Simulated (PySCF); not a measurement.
Screening by computed properties: pick the candidate that meets the target.

All species are isolated and taken at one optimised geometry, non-relativistic unless stated. Electronic properties by PySCF.

Dipoles, sizes and rotational constants follow the conformer. The torsions of the flexible species, by atom-mapped SMILES:
- `[O:1]=[C:2]([CH2:3][CH2:4][Cl:5])[NH:6][CH:7]1[CH2:8][CH2:9][CH2:10]1`: O1–C2–C3–C4 -98°, C2–C3–C4–Cl5 -71°, O1–C2–N6–C7 5°, C2–N6–C7–C8 -137°
- `[CH3:1][S:2](=[O:3])(=[O:4])[CH2:5][O:6][CH2:7][SiH3:8]`: C1–S2–C5–O6 51°, S2–C5–O6–C7 78°, C5–O6–C7–Si8 -174°
- `[CH2:1]=[C:2]([CH2:3][CH3:4])[Si@H:5]([NH2:6])[O:7][CH3:8]`: C1–C2–C3–C4 -114°, C1–C2–Si5–N6 90°, C2–Si5–O7–C8 -65°, H–N6–Si5–C2 24°, H–N6–Si5–C2 -115°
- `[CH:1]#[C:2][SiH2:3][CH2:4][SiH:5]([F:6])[F:7]`: C2–Si3–C4–Si5 -62°, Si3–C4–Si5–F6 -169°
- `[CH3:1][N+:2]([CH3:3])=[CH:4][C:5]([CH3:6])([CH3:7])[CH3:8]`: N2–C4–C5–C6 -163°
- `[CH3:1][NH2+:2][CH2:3][CH:4]1[CH2:5][CH2:6][CH2:7]1`: C1–N2–C3–C4 -179°, N2–C3–C4–C5 -69°
- `[CH2:1]=[C:2]=[CH:3][C@H:4]([F:5])[Cl:6]`: C2–C3–C4–F5 -137°

The conformers of `C#CP(CP)CCP` and `C[N+]1(C)CCCC1` aren't listed.

Question: Wanted: smallest rotational constant below 0.8 GHz (GFN2-xTB) and dipole moment above 2.4 D (PBE0/pcSseg-1), at GFN2-xTB geometries. Which candidate meets both?
A. `O=C(CCCl)NC1CCC1`
B. `CS(=O)(=O)COC[SiH3]`
C. `C=C(CC)[Si@H](N)OC`
D. `C#C[SiH2]C[SiH](F)F`

Answer: B. Computed values:
| species | smallest rotational constant | dipole moment |
| --- | --- | --- |
| O=C(CCCl)NC1CCC1 | 0.535 GHz | 2.21 D |
| CS(=O)(=O)COC[SiH3] | 0.702 GHz | 3.46 D |
| C#C[SiH2]C[SiH](F)F | 0.837 GHz | 2.57 D |
| C=C(CC)[Si@H](N)OC | 0.908 GHz | 1.31 D |

Question: Wanted: HOMO energy between -7.6 eV and -6.7 eV (PBE0/pcSseg-1) and HOMO–LUMO gap below 7.3 eV (PBE0/pcSseg-1), at GFN2-xTB geometries. Which candidate meets both?
A. `CC(C=[N+](C)C)(C)C`
B. `O=C(CCCl)NC1CCC1`
C. `C=C(CC)[Si@H](N)OC`
D. `C([C@H](F)Cl)=C=C`
E. `C#CP(CP)CCP`
F. `C1CC(C1)C[NH2+]C`
G. `C[N+]1(C)CCCC1`

Answer: C. Computed values:
| species | HOMO energy | HOMO–LUMO gap |
| --- | --- | --- |
| C[N+]1(C)CCCC1 | -14.04 eV | 10.76 eV |
| CC(C=[N+](C)C)(C)C | -13.44 eV | 7.11 eV |
| C1CC(C1)C[NH2+]C | -12.49 eV | 8.22 eV |
| C([C@H](F)Cl)=C=C | -8.09 eV | 7.44 eV |
| O=C(CCCl)NC1CCC1 | -7.15 eV | 7.60 eV |
| C=C(CC)[Si@H](N)OC | -6.95 eV | 6.72 eV |
| C#CP(CP)CCP | -6.52 eV | 6.20 eV |

Timing: 9 timed runs behind this (PBE0/pcSseg-1 NMR shielding; inputs of 10 to 24 atoms) needed 11 s to 2 min of wall time each (median 55 s), on one thread of various Arm Neoverse and Intel Xeon processors (where recorded). Some hosts were shared with other jobs, which can slow a run.
